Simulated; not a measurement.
Reactions of `C[CH2][SbH][SH]`.

Gas-phase electronic energies from the program, PBE0-D4/def2-TZVP geometries. CBS: MP2 limit from def2 TZ/QZ plus the TZ coupled-cluster correction, frozen cores. This one scheme is used for every species. Functionals use def2-TZVPP. def2 core potentials past Kr. For Ga, Sb, Sn outer-core shells are correlated without core-valence functions, which leaves a few kJ/mol of doubt a bond. Scalar relativity is left out up to krypton. One conformer a species, not always the lowest.

```csv
reaction,CCSD(T)/CBS(def2) (eV)
`C[CH2][SbH][SH]` + `[OH][Ga]([OH])[Cl]` → `C[CH2][SbH][OH]` + `[OH][Ga]([SH])[Cl]`,?
`C[CH2][SbH][SH]` + `[NH2][Sn][NH2]` → `[NH2][SbH][SH]` + `C[CH2][Sn][NH2]`,0.63
`C[CH2][SbH][SH]` + `C=C(O)F` → `[SH][SbH2]` + `CC/C=C(/O)F`,0.23
`C[CH2][SbH][SH]` + `NC1(O)C=N1` → `CNC1(O)C=N1` + `[CH3][SbH][SH]`,0.31
`C[CH2][SbH][SH]` + `[NH2][Sn][SH]` → `C[S][Sn][NH2]` + `[CH3][SbH][SH]`,0.19
`C[CH2][SbH][SH]` + `N[SiH3]` → `CCN[SiH3]` + `[SH][SbH2]`,0.59
`C[CH2][SbH][SH]` + `C[SiH2]C(=O)O` → `C[SiH2][SbH][SH]` + `CCC(=O)O`,-0.55
`C[CH2][SbH][SH]` + `[NH2][SnH3]` → `CC[NH][SnH3]` + `[SH][SbH2]`,?
`C[CH2][SbH][SH]` + `CO[SiH2]OC` → `[CH3][SbH][SH]` + `CCO[SiH2]OC`,?
```

Task: Fill in the missing values. (Best estimate.)

Result: The calculation gave: `C[CH2][SbH][SH]` + `[OH][Ga]([OH])[Cl]` → `C[CH2][SbH][OH]` + `[OH][Ga]([SH])[Cl]`: +0.13 eV; `C[CH2][SbH][SH]` + `[NH2][SnH3]` → `CC[NH][SnH3]` + `[SH][SbH2]`: +0.60 eV; `C[CH2][SbH][SH]` + `CO[SiH2]OC` → `[CH3][SbH][SH]` + `CCO[SiH2]OC`: -0.17 eV.

Largest T1 diagnostic: 0.016, for `[NH2][Sn][SH]`.

Wall-clock times of runs on species here (5 to 16 atoms): PBE0-D4/def2-TZVPP single point (24 runs), 0.6 to 10 s each on 2 to 4 threads, plus one NVIDIA H100 GPU for one of the runs; PBE0-D4/def2-TZVP vibrational analysis (19 runs), 15 s to 5 min each on 2 to 4 threads, plus one NVIDIA H100 GPU for one of the runs. They ran on various AMD EPYC, Arm Neoverse and Intel Xeon processors (where recorded). Some hosts and some GPUs were shared, so the times are rough. The program was a development build.
